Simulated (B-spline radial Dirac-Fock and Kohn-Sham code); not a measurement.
# Elastic scattering of 164 eV positrons by atomic radium

These are calculated numbers from a radial atomic solver; the model is relativistic (Dirac) partial waves in the static field of the Dirac-Fock atom, without polarisation or absorption potentials. Below a few hundred eV the neglected polarisation potential matters, most of all at small angles.

| θ (°) | dσ/dΩ (a₀²/sr) |
| --- | --- |
| 0 | 306 |
| 0.5 | 304 |
| 1 | 301 |
| 2 | 286 |
| 4 | 236 |
| 8 | 119 |
| 12 | 51.1 |
| 16 | 23.5 |
| 24 | 7.55 |
| 32 | 3.42 |
| 45 | 1.49 |
| 60 | 0.759 |
| 75 | 0.455 |
| 90 | 0.307 |
| 105 | 0.226 |
| 120 | 0.179 |
| 135 | 0.150 |
| 150 | 0.133 |
| 165 | 0.124 |
| 180 | 0.121 |

The total elastic cross section is 33.5 a₀², the first transport cross section 4.41 a₀² and the second, weighted with (3/2) sin²θ, 7.77 a₀². The mean deflection is ⟨1 − cos θ⟩ = 0.132, and 3.6 % of the collisions scatter beyond 90°.
